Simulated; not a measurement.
The gradient vanishes at this geometry of TiH2.

```xyz
3

Ti     0.0000     0.0000     0.0000
H      1.8684     0.0276    -0.0378
H     -1.8684    -0.0276     0.0378
```
Charge 0, spin multiplicity 5.

### Question
Minimum or saddle, according to CAM-B3LYP/def2-TZVP, unrestricted?

### Answer
Minimum. Harmonic wavenumbers (cm⁻¹): 440, 440, 995, 1191. At this level the state lies 60.7 kcal/mol above the end found at multiplicity 3. At this point <S²> = 6.01.
